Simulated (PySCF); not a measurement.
This PySCF input asks for the NMR shieldings of `[H]/N=C\C(C)(C)[SiH2]SC`, C$_{5}$H$_{13}$NSSi; the geometry comes from GFN2-xTB.

```python
import basis_set_exchange as bse
import numpy as np
from pyscf import gto, dft
from pyscf.prop import nmr

atoms = """
C     3.609284   -0.523196    0.443548
S     2.136984   -0.504062   -0.618831
Si    0.671091    0.014223    0.851655
C    -1.026130    0.033463   -0.033860
C    -1.032588    1.088912   -1.139452
C    -1.334790   -1.342791   -0.626569
C    -2.001202    0.345122    1.055175
N    -2.538449    1.434577    1.369120
H     3.483054   -1.262655    1.227298
H     4.450043   -0.789078   -0.187879
H     3.761972    0.461457    0.872626
H     0.993009    1.334383    1.393546
H     0.716334   -0.988269    1.915828
H    -2.025495    1.166642   -1.583600
H    -0.744932    2.069166   -0.761313
H    -0.328157    0.812526   -1.921010
H    -0.584714   -1.613819   -1.367216
H    -2.308711   -1.331593   -1.115576
H    -1.351050   -2.109074    0.146461
H    -2.258101   -0.502703    1.686809
H    -2.296371    2.223713    0.771722
"""
names = dict.fromkeys(["C", "S", "Si", "N", "H"], "pcSseg-1")
basis = {el: gto.basis.parse(bse.get_basis(n, elements=[el], fmt="nwchem")) for el, n in names.items()}
mol = gto.M(atom=atoms, basis=basis, charge=0, verbose=0)
mf = dft.RKS(mol, xc="PBE0")
mf.grids.level = 2
mf.grids.alignment = dft.numint.BLKSIZE   # the property module wants whole blocks of grid points
mf.conv_tol = 1e-9
mf.kernel()

calc = nmr.RKS(mf)   # GIAO
C = mf.mo_coeff
Co = C[:, mf.mo_occ > 0]
resp = mf.gen_response(singlet=True, hermi=2)
def vind(x):   # induced exchange potential for any number of trial vectors
    d = np.einsum("pi,xij,qj->xpq", C, 2 * x.reshape(-1, C.shape[1], Co.shape[1]), Co, optimize=True)
    return np.einsum("xpq,pi,qj->xij", resp(d - d.transpose(0, 2, 1)), C, Co, optimize=True).ravel()
mo1, _ = nmr.rhf.solve_mo1(calc, with_cphf=vind)
sigma = calc.kernel(mo1)
for i, s in enumerate(sigma):   # ppm
    print("%2d %-2s %9.2f" % (i, mol.atom_pure_symbol(i), np.trace(s) / 3))
```

Question: Give the expected output.

Answer: 
```
 0 C     174.02
 1 S     734.94
 2 Si    357.69
 3 C     150.85
 4 C     167.18
 5 C     163.07
 6 C       6.52
 7 N     -80.49
 8 H      29.78
 9 H      29.51
10 H      29.75
11 H      27.40
12 H      27.07
13 H      30.99
14 H      30.27
15 H      30.37
16 H      30.25
17 H      30.71
18 H      30.22
19 H      23.75
20 H      20.94
```

These numbers come from an equivalent density-fitted implementation of the same equations, which agrees with the script to about 0.01 ppm for H and up to a few tenths of a ppm for heavy atoms, so last digits may differ.

Question: Turn these shieldings into chemical shifts. Scale: ¹³C (σ = 186.93 ppm) and ²⁹Si (σ = 349.16 ppm) and ¹H (σ = 31.72 ppm) against TMS; ³³S (σ = 503.73 ppm) vs CS2; ¹⁵N (σ = 267.73 ppm) vs NH3 (reference shieldings calculated alike).

Answer: Averaging equivalent atoms: C 6: 180.4; C 3: 36.1; C 4/5: 21.8; C 0: 12.9; S 1: -231; Si 2: -8.5; N 7: 348.2; H 20: 10.78; H 19: 7.97; H 11/12: 4.49; H 8/9/10: 2.04; H 13/14/15/16/17/18: 1.25 ppm. Experimental scales use liquid or dissolved standards, which lie at an offset from isolated NH3 (liquid NH3: subtract about 20 ppm). Unscaled 15N shifts of sp2 nitrogen come out 20 to 40 ppm too high even then.

Size and cost of the density-fitted run: 215 basis functions, 50 s wall time on 1 thread of an Arm Neoverse V1, shared host; peak memory 0.95 GiB.
